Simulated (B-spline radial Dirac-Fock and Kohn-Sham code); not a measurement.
**Auger decay of the 4d3/2 hole in Es⁴⁺**

System: the Es⁴⁺ ion in the configuration [Rn] 5f9, inside a Watson sphere of charge -4 and radius 1.6 Å (a model of the Madelung potential; inside it an electron's potential energy is raised by 36.0 eV).

Level of theory: independent-particle rates on relativistic LDA orbitals of the hole state (multipoles up to L = 3, Coulomb Auger matrix elements, transition energies from Dirac-Fock); a radial atomic solver. Kinetic energies are configuration averages from the vacuum level; the two-hole energies are estimated from single-hole states.

| transition | kinetic energy (eV) | width (meV) | share (%) |
| --- | --- | --- | --- |
| N4-N5P3 | 15.33 | 23.3 | 0.4 |
| N4-N5O6 | 21.61 | 39.3 | 0.6 |
| N4-N5O7 | 23.80 | 52.8 | 0.9 |
| N4-N6O2 | 62.92 | 792 | 12.8 |
| N4-N7O2 | 79.51 | 106 | 1.7 |
| N4-N6O3 | 154.4 | 874 | 14.1 |
| N4-N7O3 | 171.4 | 57.6 | 0.9 |
| N4-N6O4 | 278.2 | 885 | 14.3 |
| N4-N6O5 | 292.0 | 922 | 14.9 |
| N4-N7O4 | 294.8 | 931 | 15.0 |
| N4-N7O5 | 309.1 | 38.4 | 0.6 |
| N4-N6P1 | 374.4 | 176 | 2.8 |
| N4-N6P2 | 403.2 | 140 | 2.3 |
| N4-O1O4 | 406.0 | 81.7 | 1.3 |
| N4-N6P3 | 421.1 | 138 | 2.2 |
| N4-N6O6 | 427.6 | 61.9 | 1.0 |
| N4-N6O7 | 429.6 | 58.2 | 0.9 |
| N4-O2O4 | 489.9 | 60.8 | 1.0 |
| N4-O3O4 | 577.6 | 124 | 2.0 |
| N4-O4O4 | 700.2 | 82.6 | 1.3 |
| N4-O4O5 | 713.5 | 160 | 2.6 |
| N4-O4P3 | 840.3 | 20.4 | 0.3 |
| N4-O4O6 | 848.4 | 60.4 | 1.0 |
| N4-O4O7 | 849.7 | 83.7 | 1.3 |

Coster-Kronig rates are the weakest part of this model and often come out 1.5 to 2.5 times too large. The listed channels hold 96 % of the non-radiative rate. Summed by principal shells, of 6.20 eV in all: NNO 78.0 %, NOO 12.8 %, NNP 8.2 %, NOP 1.0 %.

Values without a named source are computed, but for edge energies of neutral atoms, which are taken from tables.
